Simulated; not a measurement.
One start relaxed at several levels (unnamed code in def2-TZVP; PBE unrestricted, r2SCAN unrestricted, B3LYP (VWN5) unrestricted, PBE0 unrestricted): trisilylamine, multiplicity 1.

```xyz
13

Si     0.2892     1.6746     0.4747
N      0.0348    -0.0023    -0.1278
Si    -1.5758    -0.4989    -0.4397
Si     1.3231    -1.1336    -0.0258
H     -0.6432     2.5137    -0.2222
H      0.0727     1.6762     1.9286
H      1.6764     2.0390     0.0932
H     -2.3796     0.6379    -1.0027
H     -1.5445    -1.6087    -1.3960
H     -2.2197    -0.9590     0.7992
H      1.3254    -1.7180     1.3156
H      1.0619    -2.1469    -1.0725
H      2.5795    -0.4740    -0.3247
```
Charge 0, spin multiplicity 1.

The start has about C3v symmetry, which a relaxation tends to keep; saddle points are then followed down their imaginary modes, and whether a run stops on one can hang on numerical noise. Bonds are judged by distance (1.2 times the sum of covalent radii, 1.32 for bridging hydrogen, 1.5 where pieces are held stiffly; atoms across a flat four-ring of two O, N, S or halogen bridges, and doubly bridged s-block atoms, are not joined).

| level | first stationary point | lowering from it (kcal/mol) | final structure | point group | N–Si bonds (Å) | Si–H bonds (Å) | lowest mode (cm⁻¹) | rough cost (core-s, shared machine) |
|---|---|---|---|---|---|---|---|---|
| PBE | first-order saddle, 95i cm⁻¹ | 0.7 | same bonds | C3h | 1.751 | 1.496 to 1.497 | 77 | 1000 |
| r2SCAN | saddle of order 1 or more (120i, 20i, 18i cm⁻¹; values under 40i may be noise) | 1.2 | same bonds | C3h | 1.738 | 1.486 | 87 | 2000 |
| B3LYP (VWN5) | first-order saddle, 112i cm⁻¹ (smaller imaginary values count as noise) | 1.0 | same bonds | C3h | 1.744 | 1.483 | 81 | 2000 |
| PBE0 | first-order saddle, 109i cm⁻¹ | 1.0 | same bonds | C3h | 1.737 | 1.487 to 1.488 | 82 | 2000 |

No other multiplicity that converged ends lower. At the end point <S²> = 0.00.
